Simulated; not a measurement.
Program: an electronic-structure code. Geometries: PBE0-D4/def2-TZVP. ΔE: electronic, gas phase. CCSD(T)/CBS adds triple-zeta CCSD(T) − MP2 to the extrapolated MP2 energy (def2 sets, frozen cores). Double bonds are as drawn, so ΔE can hold a change between cis and trans. DFT in def2-TZVPP. B3LYP here is the variant with VWN-RPA as its local correlation; programs differ in this. For Ge outer-core shells are correlated without core-valence functions, which leaves a few kJ/mol of doubt a bond. Scalar relativity is left out up to krypton. Each species was taken in one conformer, which may not be the lowest.

`C/[C]([GeH3])=C\F` + `O[SiH](O)O` → `O[SiH](O)[O][GeH3]` + `C/C=C\F`  (ligand exchange at a Ge–C bond)

Question: Is it downhill or uphill in electronic energy at CCSD(T)/CBS, and by how much? (Estimate.)

Answer: the program gave: Downhill: ΔE = -10.2 kcal/mol.

Question: What do these levels give: r2SCAN-D4, B3LYP-D4, ωB97X-V, B2PLYP, PBE, r2SCAN, B3LYP, HF/def2-TZVPP, MP2/def2-TZVPP, CCSD(T)/def2-TZVPP, HF/CBS(def2), CCSD/CBS(def2)? (Best estimate.)

Answer: The calculation gave: r2SCAN-D4 -10.8, B3LYP-D4 -12.0, ωB97X-V -11.7, B2PLYP -12.0, PBE -9.3, r2SCAN -10.9, B3LYP -12.5, HF/def2-TZVPP -16.6, MP2/def2-TZVPP -9.9, CCSD(T)/def2-TZVPP -10.8, HF/CBS(def2) -17.2, CCSD/CBS(def2) -10.9 kcal/mol.

Largest T1 diagnostic among the species: 0.012.

In def2-TZVPP, CCSD(T) changes the Hartree–Fock value by +5.9 kcal/mol (the triples alone add +0.7 kcal/mol) and MP2 changes it by +6.7 kcal/mol.

Wall-clock times of runs on species here (8 to 12 atoms): PBE0-D4/def2-TZVPP single point (4 runs), 2.6 to 6 s each on 2 to 4 threads; PBE0-D4/def2-TZVP vibrational analysis, 90 s on 2 threads. They ran on AMD EPYC 7R13 or Arm Neoverse V1 (where recorded). Some hosts were shared with other jobs. The program was a development build.
